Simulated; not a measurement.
**Redistribution: CHCl2I + C2H2Cl4 → CH2ClI + C2HCl5**

Gas-phase species: CHCl2I (dichloroiodomethane) `ClC(Cl)I`, singlet; C2H2Cl4 (1,1,1,2-tetrachloroethane) `ClCC(Cl)(Cl)Cl`, singlet; CH2ClI (chloroiodomethane) `ClCI`, singlet; C2HCl5 `ClC(Cl)C(Cl)(Cl)Cl`, singlet. The partners trade Cl for H; both sit on C, so the bond types are kept.

Shapes, held fixed at every level: PBE0-D4/def2-TZVP. Programs: an electronic-structure code. The zero-point and thermal change to 298 K, harmonic and unscaled (PBE0-D4/def2-TZVP), is -0.6 kJ/mol.

| level | kind | ΔH(298 K) (kJ/mol) | less CCSD(T)/def2-TZVPP |
| --- | --- | --- | --- |
| HF/def2-SVP | Hartree–Fock | +0.9 | +0.4 |
| BHLYP-D4/def2-TZVPP | global hybrid | +2.5 | +2.0 |
| PBE0-D4/def2-TZVPP | global hybrid | +2.3 | +1.8 |
| wB97M-V/def2-TZVPP | range-separated hybrid | +0.5 | 0.0 |
| wB97X-V/def2-TZVPP | range-separated hybrid | +0.9 | +0.4 |
| MP2/def2-SVP | perturbation theory | -5.0 | -5.5 |
| CCSD/def2-SVP | coupled cluster or CI | -3.3 | -3.8 |
| CCSD(T)/def2-TZVPP | coupled cluster or CI | +0.5 | 0.0 |

The highest level, CCSD(T)/def2-TZVPP, gives ΔH(298 K) = +0.5 kJ/mol; the levels span -5.0 to +2.5. That is about zero within the method's error. They disagree on the sign: 6 of 8 are positive. The column of differences is taken from that level and isn't an error. No measured value is set beside it here. For atoms past krypton def2 sets carry core potentials with scalar relativity. Outer-core shells of I are correlated, in sets that cover them unevenly.

Run times: 28 timed runs behind this (inputs of 5 to 8 atoms) needed 0.8 s to 4 min of wall time each (median 7.3 s), on 2 to 4 threads of AMD EPYC 7R13 or Arm Neoverse V1 (where recorded), plus one NVIDIA H100 GPU for 7 of the runs. Some hosts and some GPUs were shared, so the times are rough. The program was a development build.
